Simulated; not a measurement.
Reactions of `C#[C][GaH][Cl]`.

Calculated with an electronic-structure code (gas phase, PBE0-D4/def2-TZVP geometries, no zero-point term in ΔE). CCSD(T)/CBS is the MP2 limit (def2-TZVPP, def2-QZVPP) plus CCSD(T) − MP2 in def2-TZVPP, frozen cores. This one scheme is used for every species. DFT in def2-TZVPP. For Ga, Se outer-core shells are correlated without core-valence functions, which leaves a few kJ/mol of doubt a bond. Scalar relativity is left out up to krypton. One conformer a species, not always the lowest. Close contacts that the SMILES don't draw, and that count in the energies: Cl···B 2.28 Å in `B[SiH2][SiH2]Cl`.

```json
{"reaction": "`C#[C][GaH][Cl]` + H₂O → `[OH][GaH][Cl]` + `C#C`", "CCSD(T)/CBS(def2) (eV)": "-0.27"}
{"reaction": "`C#[C][GaH][Cl]` + `C[SeH]` → `C[Se][GaH][Cl]` + `C#C`", "CCSD(T)/CBS(def2) (eV)": "-0.77"}
{"reaction": "`C#[C][GaH][Cl]` + `BS` → `B[S][GaH][Cl]` + `C#C`", "CCSD(T)/CBS(def2) (eV)": "-0.46"}
{"reaction": "`C#[C][GaH][Cl]` + `CC(O)O` → `C#COC(C)O` + `[Cl][GaH2]`", "CCSD(T)/CBS(def2) (eV)": "?"}
{"reaction": "`C#[C][GaH][Cl]` + H₂Se → `C#C[SeH]` + `[Cl][GaH2]`", "CCSD(T)/CBS(def2) (eV)": "?"}
{"reaction": "`C#[C][GaH][Cl]` + `B[SiH2][SiH3]` → `C#[C][GaH2]` + `B[SiH2][SiH2]Cl`", "CCSD(T)/CBS(def2) (eV)": "0.47"}
```

Problem. Fill in the missing values. (Estimate.)

Solution. Computed: `C#[C][GaH][Cl]` + `CC(O)O` → `C#COC(C)O` + `[Cl][GaH2]`: +1.42 eV; `C#[C][GaH][Cl]` + H₂Se → `C#C[SeH]` + `[Cl][GaH2]`: +0.88 eV.

Largest T1 diagnostic: 0.015, for `BS`.

Wall times of runs on species here (3 to 12 atoms): PBE0-D4/def2-TZVPP single point (16 runs), 0.2 to 6 s each on 2 to 4 threads; PBE0-D4/def2-TZVP vibrational analysis (16 runs), 0.8 s to 6.3 min each on 2 to 4 threads, plus one NVIDIA H100 GPU for one of the runs. They ran on various AMD EPYC and Arm Neoverse processors (where recorded). Some hosts and some GPUs were shared, and the program was a development build.
